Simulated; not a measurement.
`N[Si](N)(O)[SiH3]` + CH₄ → `C[Si](N)(O)[SiH3]` + NH₃  (formal exchange of groups at the Si–N bond)

Isolated molecules relaxed with PBE0-D4/def2-TZVP; ΔE leaves out vibrations. CCSD(T)/CBS is the MP2 limit (def2-TZVPP, def2-QZVPP) plus CCSD(T) − MP2 in def2-TZVPP, frozen cores. This one scheme is used for every species. Each species was taken in one conformer, which may not be the lowest.

`N[Si](N)(O)[SiH3]`:

Cartesian coordinates in Å:
```
N 1.485 -0.911 -0.651
Si 0.112 -0.339 0.211
N -1.177 -1.273 -0.410
O 0.482 -0.466 1.815
Si -0.480 1.918 -0.012
H 1.436 -1.004 -1.653
H 2.404 -0.619 -0.360
H -2.137 -1.031 -0.232
H -1.064 -2.256 -0.601
H 0.784 -1.325 2.118
H -1.815 2.205 0.587
H 0.519 2.808 0.642
H -0.548 2.292 -1.454
```

CH₄:

```xyz
5

C     0.000    0.000    0.000
H    -0.095    0.030    1.085
H     0.571    0.864   -0.338
H    -0.991    0.020   -0.452
H     0.515   -0.914   -0.295
```

`C[Si](N)(O)[SiH3]`:

Z-matrix (Å, degrees):
```
C
Si 1 1.866
H 1 1.094 2 110.9
H 1 1.093 2 111.3 3 120.5
H 1 1.092 2 110.5 3 -119.7
N 2 1.721 1 106.0 3 -54.7
O 2 1.653 1 112.7 3 65.2
Si 2 2.347 1 112.1 3 -179.1
H 6 1.007 2 121.6 1 -169.6
H 6 1.007 2 120.3 1 -21.1
H 7 0.960 2 115.7 1 -73.4
H 8 1.492 2 109.8 1 53.4
H 8 1.491 2 110.6 1 171.8
H 8 1.489 2 112.9 1 -66.8
```

NH₃:

```xyz
4

N     0.192    0.080    0.190
H    -0.487    0.810    0.009
H     0.619   -0.155   -0.697
H    -0.324   -0.735    0.497
```

```tsv
species	MP2/def2-TZVPP energy (Eh)
`N[Si](N)(O)[SiH3]`	-767.43534
CH₄	-40.41206
`C[Si](N)(O)[SiH3]`	-751.36365
NH₃	-56.45581
```

(1) Work out ΔE.

Largest T1 diagnostic among the species: 0.012.

Answers

(1) ΔE = (-751.36365) + (-56.45581) − (-767.43534) − (-40.41206) = 0.02794 Eh = +0.76 eV. CCSD(T)/CBS gives +0.74 eV.

In def2-TZVPP, CCSD(T) changes the Hartree–Fock value by −0.10 eV (the triples alone add −0.01 eV) and MP2 changes it by −0.08 eV.

Wall times of runs on species here (4 to 14 atoms): PBE0-D4/def2-TZVPP single point (4 runs), 0.25 to 4.3 s each on 2 threads, plus one NVIDIA H100 GPU for 2 of the runs; MP2/def2-QZVPP single point (2 runs), 3.1 to 5.5 s each on one NVIDIA H100 GPU, with 2 threads; PBE0-D4/def2-TZVP vibrational analysis (2 runs), 1.7 to 7.5 s each on 2 threads; PBE0-D4/def2-TZVP relaxation (4 runs), 0.85 to 22 s each on 2 threads, plus one NVIDIA H100 GPU for 2 of the runs. The processor was AMD EPYC 7R13 (where recorded). Some hosts and some GPUs were shared, so the times are rough. The program was a development build.
